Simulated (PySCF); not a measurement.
The vertical singlet excitations below were computed for one of the candidates. Level of theory: PySCF 2.14.0, density-fitted response routines, TDDFT CAM-B3LYP/def2-SVPD, vertical, gas phase, core orbitals frozen in the response. Geometries: PBE0-D3(BJ)/def2-SVP, one conformer each.

| state | λ (nm) | f |
| --- | --- | --- |
| S1 | 208.0 | 0.032 |
| S2 | 189.2 | 0.078 |
| S3 | 186.9 | 0.129 |
| S4 | 171.5 | 0.018 |
| S5 | 169.8 | 0.025 |
| S6 | 165.3 | 0.0007 |
| S7 | 161.7 | 0.059 |
| S8 | 161.0 | 0.017 |
| S9 | 158.0 | 0.061 |
| S10 | 155.8 | 0.053 |

Orbital energies (eV): HOMO-3 -10.29, HOMO-2 -9.93, HOMO-1 -9.20, HOMO -8.08, LUMO 1.07, LUMO+1 1.21, LUMO+2 1.65.

**Question.** Which candidate is it?
A. `C[Si](C)([SiH3])C`
B. `O=P(O)(O)O`
C. `COCCP[SiH3]`

**Answer.** C. Its S1, at 5.96 eV, is the lowest among the candidates; the nearest of the others has S1 at 7.14 eV. S1 is HOMO→LUMO (39%), HOMO→LUMO+1 (38%). Löwdin shares by element: HOMO phosphorus 61%, silicon 13%, carbon 11% or more, hydrogen 6% or more; LUMO carbon 21% or more, silicon 15%, phosphorus 12% (atoms not listed hold the other 53%). At the same level the other candidates give, for their lowest levels:
- `C[Si](C)(C)[SiH3]`: 174 nm (f 0.027); 173 nm (f 0.097 summed over 2 states); 155 nm (f 0.411); 152 nm (f 0.198 summed over 2 states); 148 nm (f 0.247); T1 6.34 eV; HOMO -8.82, LUMO 1.03 eV
- `O=P(O)(O)O`: 162 nm (f 0.029); 162 nm (f 0.031); 144 nm (f 0.018); 140 nm (f 0.018 summed over 2 states); 138 nm (f 0.001); T1 7.36 eV; HOMO -10.51, LUMO 0.36 eV

Conformer computed: `[CH3:1][O:2][CH2:3][CH2:4][PH:5][SiH3:6]`: C1–O2–C3–C4 -175°, O2–C3–C4–P5 60°, C3–C4–P5–Si6 -73°.
Triplets come from the Tamm–Dancoff approximation.

Without π bonds the low states are Rydberg-like; a valence basis with one diffuse set may place them up to an eV too high.

Run times: 3 timed runs behind this (TDDFT CAM-B3LYP/def2-SVPD; inputs of 8 to 17 atoms) took 27 s to 3.1 min of wall time each, on one thread of various Arm Neoverse and Intel Xeon processors. The hosts were shared, so the times are rough.
